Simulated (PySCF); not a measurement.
**How the electrostatic solvation energy scales with the dielectric constant**

System: HZn, charge +1, singlet, at a GFN2-xTB geometry (such geometries of metal compounds can be far from the true shape). Level: PBE0/def2-TZVP run with PySCF. Sums are taken with unrounded values, so a last digit can differ.

IEF-PCM at a fixed geometry gives E(solvent) - E(gas) = -110.88 kcal/mol in water (ε = 78.3553). Other solvents: acetonitrile (ε = 35.688), dichloromethane (ε = 8.93), n-hexane (ε = 1.8819).

### Question
Estimate the other solvents by scaling with f(ε) = 1 - 1/ε (Born, for a charge).

### Answer
f = 0.9872 for water; each estimate is -110.88 × f(ε)/0.9872.
| solvent | f(ε) | estimate (kcal/mol) | IEF-PCM run (kcal/mol) |
|---|---|---|---|
| acetonitrile | 0.9720 | -109.17 | -108.94 |
| dichloromethane | 0.8880 | -99.74 | -98.47 |
| n-hexane | 0.4686 | -52.63 | -50.00 |
A sphere with this energy has the Born radius q²f/(2|ΔE|) = 1.48 Å. Cavity and dispersion terms are in neither column.
